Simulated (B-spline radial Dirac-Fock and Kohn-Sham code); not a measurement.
Anomalous scattering factors of Ds, 550.5 eV to 4.5109 keV

The computed values come from a B-spline atomic structure program: the dispersion relation over Dirac-Hartree-Slater subshell photoionisation cross sections, with the Kissel-Pratt high-energy constant (isolated atom, no bound-bound lines or fine structure). The forward scattering factor is f₀ + f′ + i f″.

Input of the calculation (task.json; shells as n, l, electrons):

```json
{"items": [{
  "Z": 110,
  "q": 0,
  "cfg": [[1, 0, 2], [2, 0, 2], [2, 1, 6], [3, 0, 2], [3, 1, 6], [3, 2, 10], [4, 0, 2], [4, 1, 6], [4, 2, 10], [4, 3, 14], [5, 0, 2], [5, 1, 6], [5, 2, 10], [5, 3, 14], [6, 0, 2], [6, 1, 6], [6, 2, 9], [7, 0, 1]],
  "A": 282,
  "rrms": 6.0522,
  "do": "dispersion",
  "hv": [550.5, 669.3, 855.0, 861.4, 924.7, 1000.0, 1253.6, 1319.0, 1486.9, 2000.0, 2162.0, 2984.4, 3377.0, 3865.0, 4000.0, 4510.9, 5414.7, 5532.0, 6000.0, 6403.9, 6930.3, 7727.0, 8047.8, 9251.7, 10200.0, 10310.0, 10960.0, 12000.0, 14370.0, 15000.0, 17479.3, 22162.9, 24209.8, 30000.0, 36640.0, 40000.0, 47210.0, 49730.0, 53160.0, 56900.0, 59010.0, 63750.0, 66210.0, 70820.0]
}]}
```

Launch: `python xray2_run.py task.json out`

Edges near this range: N1 2797.4 eV, N2 2570.9 eV, N3 1894.6 eV, N4 1536.2 eV, N5 1424.2 eV, N6 952.2 eV, N7 919.2 eV, O1 712.4 eV, O2 611.3 eV, O3 419.7 eV.

```tsv
hν (eV)	λ (Å)	f′ (e)	f″ (e)
550.5	22.52	-72.973	9.268
669.3	18.52	-74.390	10.826
855	14.50	-81.612	11.666
861.4	14.39	-82.135	11.668
924.7	13.41	-90.227	12.008
1000	12.40	-118.071	31.207
1253.6	9.890	-55.984	54.254
1319	9.400	-52.383	51.284
1486.9	8.338	-48.095	50.699
2000	6.199	-29.397	43.202
2162	5.735	?	?
2984.4	4.154	-19.101	27.603
3377	3.671	-18.011	23.599
3865	3.208	-17.788	19.786
4000	3.100	-17.877	18.908
4510.9	2.749	-18.714	16.105
```

Question: What are f′ and f″ at 2162 eV?

Answer: f′ = -25.915 and f″ = 39.652 electrons. By the optical theorem f″ corresponds to a photoabsorption cross section 2 rₑ λ f″ = 1.28e+06 b.
